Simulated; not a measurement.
Isolated molecules relaxed with PBE0-D4/def2-TZVP; ΔE leaves out vibrations. CBS: MP2 limit from def2 TZ/QZ plus the TZ coupled-cluster correction, frozen cores. Functionals use def2-TZVPP. B3LYP here is the variant with VWN-RPA as its local correlation; programs differ in this. Elements past krypton have def2 core potentials. For Ge, Se, Sn outer-core shells are correlated without core-valence functions, which leaves a few kJ/mol of doubt a bond. Scalar relativity is left out up to krypton. Each species was taken in one conformer, which may not be the lowest.

`[OH][SnH2][SeH]` + `[CH2]1[CH2][GeH2]1` → `[SeH][CH]1[CH2][GeH2]1` + `[OH][SnH3]`  (formal exchange of groups at the Se–Sn bond)

`[OH][SnH2][SeH]`:

Z-matrix (Å, degrees):
```
Sn
Se 1 2.526
O 1 1.964 2 108.8
H 1 1.698 2 113.0 3 113.8
H 1 1.706 2 106.2 3 -118.3
H 2 1.469 1 91.6 3 -67.9
H 3 0.960 1 112.5 2 -42.2
```

`[CH2]1[CH2][GeH2]1`:

```xyz
9

C     0.215    0.566    0.774
C    -0.666    0.549   -0.470
Ge    0.424   -1.049   -0.285
H     1.038    1.272    0.785
H    -0.285    0.480    1.732
H    -1.734    0.452   -0.316
H    -0.411    1.245   -1.263
H     1.662   -1.188   -1.160
H    -0.242   -2.328    0.203
```

`[SeH][CH]1[CH2][GeH2]1`:

Cartesian coordinates in Å:
```
Se 1.367 1.745 -0.416
C 0.393 0.364 0.511
C 0.611 -1.051 -0.022
Ge -1.217 -0.436 -0.235
H 0.318 2.771 -0.353
H 0.444 0.461 1.590
H 0.828 -1.819 0.713
H 1.197 -1.144 -0.929
H -1.670 0.045 -1.604
H -2.270 -0.935 0.746
```

`[OH][SnH3]`:

```xyz
6

O    -0.177    0.978   -1.125
Sn   -0.021   -0.431    0.242
H     0.162    1.827   -0.834
H    -0.908    0.051    1.621
H     1.633   -0.635    0.623
H    -0.689   -1.790   -0.527
```

```csv
level,ΔE (kJ/mol)
PBE-D4,128.9
PBE0-D4,131.2
B2PLYP,130.5
r2SCAN,134.7
B3LYP,134.7
SCS-MP2/def2-TZVPP,121.3
CCSD(T)/def2-TZVPP,121.6
HF/def2-QZVPP,138.6
```

Q: What does CCSD(T)/CBS give? (An estimate is asked.)

A: the program gave: +132.3 kJ/mol. The listed levels differ from it by -3.4, -1.1, -1.8, 2.4, 2.4, -11.0, -10.7, 6.3 kJ/mol.

Largest T1 diagnostic among the species: 0.014.

In def2-TZVPP, CCSD(T) changes the Hartree–Fock value by −16.6 kJ/mol (the triples alone add −1.9 kJ/mol) and MP2 changes it by −15.7 kJ/mol. The D4 term adds −4.4 kJ/mol with B3LYP and −2.2 kJ/mol with PBE0; it sums over pairs of atoms, weighted by their polarisabilities, and B3LYP, whose exchange is more repulsive, gets the larger term.

CCSD(T)/CBS has its own doubt, a few kJ/mol and more with outer-core shells, so smaller differences from it don't rank the levels.

Wall-clock times of runs on species here (6 to 10 atoms): PBE-D4/def2-TZVPP single point (4 runs), 0.8 to 3.1 s each on 2 to 4 threads; PBE0-D4/def2-TZVPP single point (4 runs), 0.8 to 3.9 s each on 2 to 4 threads; MP2/def2-QZVPP single point (3 runs), 20 to 33 s each on 2 to 4 threads; CCSD(T)/def2-TZVPP single point (4 runs), 9 s to 4.5 min each on 2 to 4 threads; CCSD(T)/def2-QZVPP single point, 1.9 min on 4 threads; PBE0-D4/def2-TZVP vibrational analysis (3 runs), 21 s to 2.2 min each on 2 to 4 threads. The processor was Arm Neoverse V1. The hosts were shared, and the program was a development build.
